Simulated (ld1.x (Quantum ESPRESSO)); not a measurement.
**Logarithmic derivatives: Zr (Z = 40), PAW**

```json
{
  "Element": "zirconium (Zr)",
  "Generator": "ld1.x (Quantum ESPRESSO) 7.5",
  "Type": "PAW",
  "Functional": "PBE",
  "Relativity": "fully relativistic",
  "Frozen core": "[Kr]",
  "Valence charge": "4",
  "Reference configuration": "4d2 5s2 5p0",
  "Partial waves": "5s (bound): rcut 2.80, rcutus 3.35 bohr; 5s channel at 0.05 Ry: rcut 2.80, rcutus 3.35 bohr; 5p (bound, empty): rcut 2.85, rcutus 3.00 bohr; 5p channel at 0.6 Ry: rcut 2.85, rcutus 3.00 bohr; 4d (bound): rcut 1.35, rcutus 1.75 bohr; 4d channel at 0.2 Ry: rcut 1.35, rcutus 1.75 bohr",
  "Local potential": "all-electron potential smoothed inside 1.45 bohr (lloc = -1)",
  "Core correction": "Bessel-smoothed model core, default radius (core density twice the valence density)",
  "Augmentation charge": "PSQ, inside the norm-conserving radii"
}
```

Open shells are filled in proportion to 2j + 1 (rel_dist='average').

The phase is arctan(r·u′/u) with u = r·R(r), unwrapped; energies in Ry, scanned from -2 to 5 Ry. A pole is an energy at which the radial function vanishes at the test radius. The pseudo phase is shifted by a multiple of π to meet the all-electron one at the reference energy, and phase errors are pseudo minus all-electron; the curves can meet again beyond the range given. Levels narrower than the energy grid can be missing from the lists of poles.

```json
{"channel": "s", "radius (bohr)": "3.64", "reference energy (Ry)": "-0.33", "poles, all-electron": "0.60", "poles, pseudo": "0.60, 3.12", "unbroken range about the reference energy with phases within 0.05 rad": "below 1.9", "phase error 1 Ry above the reference energy (rad)": "-0.000"}
{"channel": "p1/2", "radius (bohr)": "3.64", "reference energy (Ry)": "-0.11", "poles, all-electron": "1.28", "poles, pseudo": "1.28, 4.74", "unbroken range about the reference energy with phases within 0.05 rad": "below 2.7", "phase error 1 Ry above the reference energy (rad)": "-0.000"}
{"channel": "p3/2", "radius (bohr)": "3.64", "reference energy (Ry)": "-0.11", "poles, all-electron": "1.35", "poles, pseudo": "1.35, 4.79", "unbroken range about the reference energy with phases within 0.05 rad": "below 2.8", "phase error 1 Ry above the reference energy (rad)": "-0.000"}
{"channel": "d3/2", "radius (bohr)": "3.64", "reference energy (Ry)": "-0.27", "poles, all-electron": "-0.09, 2.77", "poles, pseudo": "-0.09, 2.77", "unbroken range about the reference energy with phases within 0.05 rad": "below 4.6", "phase error 1 Ry above the reference energy (rad)": "-0.000"}
{"channel": "d5/2", "radius (bohr)": "3.64", "reference energy (Ry)": "-0.26", "poles, all-electron": "-0.08, 2.79", "poles, pseudo": "-0.08, 2.79", "unbroken range about the reference energy with phases within 0.05 rad": "below 4.7", "phase error 1 Ry above the reference energy (rad)": "-0.000"}
```

The ghost test of this file was not conclusive.

Phases in the s channel:

```tsv
E (Ry)	all-electron	pseudo
-2.00	1.336	1.335
-1.76	1.311	1.311
-1.52	1.278	1.278
-1.28	1.229	1.228
-1.04	1.147	1.147
-0.80	0.985	0.985
-0.56	0.550	0.550
-0.32	-0.545	-0.545
-0.08	-1.188	-1.188
0.16	-1.407	-1.407
0.40	-1.513	-1.513
0.64	-1.580	-1.580
0.88	-1.631	-1.631
1.12	-1.676	-1.678
1.36	-1.724	-1.728
1.60	-1.782	-1.794
1.84	-1.864	-1.898
2.08	-2.004	-2.132
2.32	-2.314	-3.023
2.56	-3.124	-4.209
2.80	-3.979	-4.530
3.04	-4.311	-4.674
3.28	-4.455	-4.792
3.52	-4.534	-4.970
3.76	-4.584	-5.581
4.00	-4.620	-7.148
4.24	-4.648	-7.532
4.48	-4.670	-7.653
4.72	-4.689	-7.714
4.96	-4.706	-7.753
```

The calculation behind this took 2.6 s (wall time) on one thread (processor not recorded).
